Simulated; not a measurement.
Reactions of `N=C(F)CO`.

Isolated molecules relaxed with PBE0-D4/def2-TZVP; ΔE leaves out vibrations. CCSD(T)/CBS is the MP2 limit (def2-TZVPP, def2-QZVPP) plus CCSD(T) − MP2 in def2-TZVPP, frozen cores. This one scheme is used for every species. Double bonds are as drawn, so ΔE can hold a change between cis and trans. DFT in def2-TZVPP. B3LYP here is the variant with VWN-RPA as its local correlation; programs differ in this. Each species was taken in one conformer, which may not be the lowest.

| reaction | B3LYP-D4 (kJ/mol) | ωB97M-V (kJ/mol) | ωB97X-V (kJ/mol) |
| --- | --- | --- | --- |
| `N=C(F)CO` → `OC/N=C\F` | 26 | 30 | 28 |
| `N=C(F)CO` + NH₃ → `N=C(N)F` + CH₃OH | -14 | -8 | -11 |
| `N=C(F)CO` + HCl → `N=C(F)Cl` + CH₃OH | 45 | 51 | 50 |
| `N=C(F)CO` + H₂O → `N=C(O)CO` + H–F | -19 | -19 | -19 |
| `N=C(F)CO` + H₂S → `N=C(S)CO` + H–F | -7 | -1 | 2 |
| `N=C(F)CO` + `O[SiH3]` → `OCO[SiH3]` + `N=CF` | 41 | 46 | 44 |
| `N=C(F)CO` → `N/C(O)=C\F` | 32 | 36 | 39 |

(1) Give the CCSD(T)/CBS values in the same order. (An estimate is asked.)

Largest T1 diagnostic: 0.013, for `N=CF`.

Answers

(1) Computed: 28, -2, 53, -23, -18, 47, 36 kJ/mol.

Wall-clock times of runs on species here (2 to 10 atoms): PBE0-D4/def2-TZVPP single point (16 runs), 0.15 to 3.7 s each on 2 to 4 threads; PBE0-D4/def2-TZVP vibrational analysis (14 runs), 0.8 s to 2.5 min each on 2 threads. They ran on various AMD EPYC and Arm Neoverse processors (where recorded). Some hosts were shared with other jobs. The program was a development build.
